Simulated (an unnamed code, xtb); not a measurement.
PBE-D3(BJ) against CCSD(T) for AsH3, multiplicity 1. Each level is taken at its own relaxed geometries (xtb for GFN1-xTB, GFN2-xTB; the unnamed code for the rest; where no basis is named, def2-TZVP; correlated levels with the program's default frozen cores; DFT functionals carry a dispersion term only where D3 is named).

The structure compared is the lowest at CCSD(T) among those that both levels reach and that pass the checks made (modes over 15 cm⁻¹, clear bonding, no singlet with degenerate open orbitals and, where defined, T1 under 0.022 for singlets or 0.03 for open shells and <S²> within 0.1 of the pure value). Its geometry at CCSD(T):

```xyz
4

As     0.0000    -0.4806     0.0000
H     -0.6336     0.3575     1.0974
H     -0.6336     0.3575    -1.0974
H      1.2672     0.3575     0.0000
```
Charge 0, spin multiplicity 1.

| quantity | GFN1-xTB | GFN2-xTB | BLYP/6-31G* | HF | PBE-D3(BJ) | B3LYP (VWN5)-D3(BJ) | MP2 | CCSD(T) | PBE-D3(BJ) − CCSD(T) |
|---|---|---|---|---|---|---|---|---|---|
| D3h saddle (trigonal planar; mode on H atoms) above the C3v minimum (kcal/mol) | - | - | 44.7 | 41.2 | 39.9 | 40.9 | 38.3 | 39.7 | +0.2 |
| mean As–H bond (Å) | 1.489 | 1.496 | 1.548 | 1.511 | 1.536 | 1.526 | 1.509 | 1.519 | +0.016 |
| highest mode (cm⁻¹) | 2109 | 1977 | 2111 | 2333 | 2143 | 2187 | 2324 | 2248 | -105 |
| harmonic zero-point energy (kcal/mol) | 13.58 | 12.83 | 13.19 | 14.60 | 13.25 | 13.61 | 14.32 | 13.93 | -0.68 |

A dash: that level gave no like point that passes the checks.

Energy differences are electronic, without zero-point terms. The ab initio and DFT runs are restricted. Only some starts were tried; other isomers or loose complexes may lie lower. Modes are matched by rank, not by symmetry. 

CCSD(T) is a level with limits of its own, so these are differences from it and not errors. Atoms up to krypton are treated without relativity. Differences are taken before rounding.
Bonds are judged by distance (1.2 times the sum of covalent radii, 1.32 for bridging hydrogen, 1.5 where pieces are held stiffly; atoms across a flat four-ring of two O, N, S or halogen bridges, and doubly bridged s-block atoms, are not joined).
